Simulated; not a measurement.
Reactions of C₂H₆FGaO (`C[CH2][Ga]([OH])[F]`).

Computed with an electronic-structure code on PBE0-D4/def2-TZVP structures; ΔE is electronic, products minus reactants. CBS: MP2 limit from def2 TZ/QZ plus the TZ coupled-cluster correction, frozen cores. This one scheme is used for every species. For Ga outer-core shells are correlated without core-valence functions, which leaves a few kJ/mol of doubt a bond. Scalar relativity is left out up to krypton. Each species was taken in one conformer, which may not be the lowest.

Task: Order these by ΔE at CCSD(T)/CBS, lowest first. (Estimate.)
A. `C[CH2][Ga]([OH])[F]` + H–F → `[OH][Ga]([F])[F]` + `CC`
B. `C[CH2][Ga]([OH])[F]` + H–F → `CCF` + `[OH][GaH][F]`
C. `C[CH2][Ga]([OH])[F]` + `SBCl` → `CCB(S)Cl` + `[OH][GaH][F]`

Result: A (-70.6 kJ/mol), C (-9.2 kJ/mol), B (+74.5 kJ/mol).

Largest T1 diagnostic: 0.015, for `[OH][GaH][F]`.

Wall times of runs on species here: PBE0-D4/def2-TZVP vibrational analysis (8 runs), 1.2 s to 2.9 min each. They ran on 2 to 4 threads of Arm Neoverse V1 (where recorded). Some shared hosts; development build.
